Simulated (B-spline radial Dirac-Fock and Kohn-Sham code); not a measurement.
Method: Dirac-Fock ΔSCF + Breit + QED. Computed with a radial finite-basis atomic code. Free neutral atoms.

Q: Order these X-ray lines by photon energy, lowest first.
A. At Lβ7
B. Pb Lβ7
C. Pa Lβ2
D. Sr Kα1
E. Fr Lβ1
F. W Lγ4

A: F (12067.9 eV), B (12880.4 eV), A (14008.0 eV), D (14163.5 eV), E (14768.7 eV), C (16018.8 eV).
